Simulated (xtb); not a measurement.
C₃H₉Ga, charge +2, triplet, at a GFN2-xTB geometry of the parent state (such geometries of metal compounds can be far from the true shape) (a state made from the parent by changing its charge; the spin is typed, not shown lowest); GFN0-xTB (xtb).

Input for xtb:
```
$ xtb mol.xyz --gfn 0 --chrg 2 --uhf 2 --json

# file mol.xyz
13

Ga    -0.29203971     0.33248422     0.32507992
C     -0.81222176    -1.79125288    -0.37264226
H     -0.10149786    -2.12380947    -1.11828279
H     -1.78597217    -1.58621334    -0.80809556
H     -0.87885691    -2.46902136     0.46929178
C      0.08037324     1.48913743    -1.43629314
H      0.58076296     0.84265399    -2.16014170
H      0.72752364     2.34157557    -1.22331300
H     -0.84339354     1.86241547    -1.88118647
C      1.65518927    -0.78188169     0.80937839
H      2.22246012     0.04171239     1.23329735
H      2.09165519    -1.13347279    -0.11706188
H      1.50050503    -1.57886848     1.52535701
```

Q: Predict the main parts of the log of this xtb run.

A: 
```
   ID    Z sym.   atoms
    1   31 Ga     1
    2    6 C      2, 6, 10
    3    1 H      3-5, 7-9, 11-13

           -------------------------------------------------
          |                Calculation Setup                |
           -------------------------------------------------

           -------------------------------------------------
          |                 G F N 0 - x T B                 |
           -------------------------------------------------

          ...................................................
          :                      SETUP                      :
          :.................................................:
          :  # basis functions                  40          :
          :  # atomic orbitals                  39          :
          :  # shells                           27          :
          :  # electrons                        22          :
          :  electronic temp.          300.0000000     K    :
          :  accuracy                    1.0000000          :
          :  -> integral cutoff          0.2500000E+02      :
          :  -> integral neglect         0.1000000E-07      :
          ...................................................

         :::::::::::::::::::::::::::::::::::::::::::::::::::::
         ::                     SUMMARY                     ::
         :::::::::::::::::::::::::::::::::::::::::::::::::::::
         :: total energy              -8.836298880893 Eh    ::
         :: gradient norm              0.038798517536 Eh/a0 ::
         :: HOMO-LUMO gap              1.795932146794 eV    ::
         ::.................................................::
         :: H0 energy                -11.834755636730 Eh    ::
         :: repulsion energy           0.177926394144 Eh    ::
         :: electrostat energy         2.822618756397 Eh    ::
         :: -> Gsolv                   0.000000000000 Eh    ::
         ::    -> Gsasa                0.000000000000 Eh    ::
         ::    -> Gshift               0.000000000000 Eh    ::
         :: dispersion energy         -0.002088394704 Eh    ::
         :: short-range corr.          0.000000000000 Eh    ::
         :: add. restraining           0.000000000000 Eh    ::
         :: total charge               2.000000000000 e     ::
         :::::::::::::::::::::::::::::::::::::::::::::::::::::

           -------------------------------------------------
          |                Property Printout                |
[...]
     3   1 H        0.925     0.301     0.706     1.314
     4   1 H        0.925     0.318     0.656     1.267
     5   1 H        0.925     0.328     0.631     1.243
     6   6 C        3.591    -0.540    38.063     9.026
     7   1 H        0.924     0.282     0.763     1.366
     8   1 H        0.924     0.318     0.658     1.268
     9   1 H        0.924     0.322     0.647     1.258
    10   6 C        3.477    -0.566    40.956     9.631
    11   1 H        0.925     0.320     0.651     1.262
    12   1 H        0.925     0.299     0.712     1.320
    13   1 H        0.925     0.327     0.633     1.244

 Mol. C6AA /au·bohr⁶  :       1686.054813
 Mol. C8AA /au·bohr⁸  :      81316.464446
 Mol. α(0) /au        :         73.111016

Wiberg/Mayer (AO) data.
largest (>0.10) Wiberg bond orders for each atom

 ---------------------------------------------------------------------------
     #   Z sym  total        # sym  WBO       # sym  WBO       # sym  WBO
 ---------------------------------------------------------------------------
     1  31 Ga   1.701 --     6 C    0.630    10 C    0.457     2 C    0.456
     2   6 C    3.545 --     5 H    0.977     3 H    0.975     4 H    0.972
                             1 Ga   0.456
     3   1 H    0.982 --     2 C    0.975
     4   1 H    0.986 --     2 C    0.972
     5   1 H    0.984 --     2 C    0.977
     6   6 C    3.709 --     9 H    0.967     8 H    0.966     7 H    0.962
                             1 Ga   0.630
     7   1 H    0.985 --     6 C    0.962
     8   1 H    0.986 --     6 C    0.966
     9   1 H    0.986 --     6 C    0.967
    10   6 C    3.546 --    13 H    0.978    12 H    0.974    11 H    0.973
                             1 Ga   0.457
    11   1 H    0.987 --    10 C    0.973
    12   1 H    0.983 --    10 C    0.974
    13   1 H    0.984 --    10 C    0.978
 ---------------------------------------------------------------------------

Topologies differ in total number of bonds
Writing topology from bond orders to xtbtopo.mol

 dipole moment from electron density (au)
     X       Y       Z
  -0.7497   0.9360   0.7619  total (Debye):    3.611

           -------------------------------------------------
          | TOTAL ENERGY               -8.836298880893 Eh   |
          | GRADIENT NORM               0.038798517536 Eh/α |
          | HOMO-LUMO GAP               1.795932146794 eV   |
           -------------------------------------------------

normal termination of xtb
```
